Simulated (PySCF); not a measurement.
## [Hf(CH3)3]+ at several levels of theory

Computed with PySCF 2.14.0 (density fitting, no spin-orbit coupling) at the geometry relaxed with PBE0:

```xyz
13
[Hf(CH3)3]+ (singlet)
Hf    0.0000    0.0000    0.9433
C     1.8909   -0.0523   -0.0549
H     1.8038    0.2438   -1.1154
H     2.6054    0.6407    0.4316
H     2.3125   -1.0750   -0.0200
C    -0.9002    1.6638   -0.0549
H    -1.1131    1.4403   -1.1154
H    -1.8575    1.9361    0.4316
H    -0.2253    2.5402   -0.0200
C    -0.9908   -1.6114   -0.0549
H    -0.6908   -1.6841   -1.1154
H    -0.7479   -2.5767    0.4316
H    -2.0872   -1.4652   -0.0200
```

```tsv
level	basis	state	HOMO (eV)	gap (eV)	charge on Hf1 (e)	dipole about the centre of mass (D)	largest force component (eV/Å)
PBE0	Hf def2-SVP with ECP60, C def2-SVP, H def2-SVP	singlet	-12.74	5.63	1.20	2.33	0.01
CAM-B3LYP	the same	singlet	-14.07	7.77	1.22	2.54	0.07
M06-L	the same	singlet	-11.63	4.42	1.35	2.45	0.14
```

Charges are Mulliken's, which hang on the basis. The relaxation used the grid (50, 194), these runs (75, 302) or, all-electron (x2c bases, spin-free X2C Hamiltonian), (99, 590).

**Question.** What does PBE0 with Hf def2-TZVP with ECP60, C def2-TZVP, H def2-TZVP give here?

**Answer.** state singlet, HOMO (eV) -12.71, gap (eV) 5.51, charge on Hf1 (e) 1.18, dipole about the centre of mass (D) 2.42, largest force component (eV/Å) 0.29. Time: 20 s on 2 threads of Arm Neoverse V2, on a shared host, from free ions and atoms.

In the first row's basis the gap widens with exact exchange: 4.4 eV for M06-L (none); 5.6 eV for PBE0 (a fixed share); 7.8 eV for CAM-B3LYP (rising or full at long range).
